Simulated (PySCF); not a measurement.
From one molecule to another.

First species: 3-fluoropyridine, C5H4FN.
Z-matrix (Å and degrees, PBE0-D3(BJ)/def2-TZVP geometry), rows numbered from 1:
```
F 
C   1  1.3357
C   2  1.3786  1  119.97
C   3  1.3852  2  117.08  1   179.95
C   4  1.3873  3  118.90  2     0.01
N   5  1.3283  4  123.37  3     0.02
C   6  1.3258  5  118.04  4    -0.03
H   3  1.0831  2  120.39  1    -0.03
H   4  1.0831  3  120.70  2  -179.99
H   5  1.0856  4  120.38  3  -180.00
H   7  1.0860  2  119.94  1     0.03
```

Second species: C3H3NO.
SMILES: `C(=NC=C)=O`

Levels: B97-2/pcSseg-2 for dipole moment, HOMO energy, LUMO energy and HOMO–LUMO gap; PBE0-D3(BJ)/def2-TZVP for rotational constant A and rotational constant C. Geometries: PBE0-D3(BJ)/def2-TZVP. All species are isolated and taken at one optimised geometry, non-relativistic unless stated. Electronic properties by PySCF.

The conformers computed, where there is a choice (atom-mapped SMILES and torsion angles):
- `[CH2:1]=[CH:2][N:3]=[C:4]=[O:5]`: C1–C2–N3–C4 0°

| property | column X | column Y |
| --- | --- | --- |
| dipole moment | 2.10 D | 2.04 D |
| HOMO energy | -7.12 eV | -7.41 eV |
| LUMO energy | -0.82 eV | -1.20 eV |
| HOMO–LUMO gap | 6.30 eV | 6.21 eV |
| rotational constant A | 22.081 GHz | 5.913 GHz |
| rotational constant C | 2.646 GHz | 1.835 GHz |

(1) Which column belongs to which species?

(2) How does each property change from the first species to the second?

## Answers

(1) Column X is the second species and column Y the first. The first has 11 atoms and 50 electrons, the second 8 and 36.

(2) dipole moment +0.06 D; HOMO energy +0.29 eV; LUMO energy +0.38 eV; HOMO–LUMO gap +0.09 eV; rotational constant A +16.168 GHz; rotational constant C +0.811 GHz.

On the first: In atomic units the dipole is 0.80 e·bohr (1 au = 2.5417 D). A dipole of 2.04 D is allowed in Cs, and pure rotational transitions are dipole-allowed. Isolated species at its PBE0-D3(BJ)/def2-TZVP geometry, gas phase.

On the second: The dipole matches unit charges of opposite sign 0.44 Å apart (1 e·Å = 4.8032 D). Geometry: PBE0-D3(BJ)/def2-TZVP, one conformer, isolated molecule.

Wall times with 8 to 11 atoms in the input: B97-2/pcSseg-2 NMR shielding (2 runs), 8.2 to 29 s each; PBE0-D3(BJ)/def2-TZVP geometry optimisation (2 runs), 48 s to 2.7 min each. They ran on one thread of AMD EPYC 9R45 or Arm Neoverse V2. Each time covers all that its run computed. The hosts were shared with other jobs, which can slow a run.
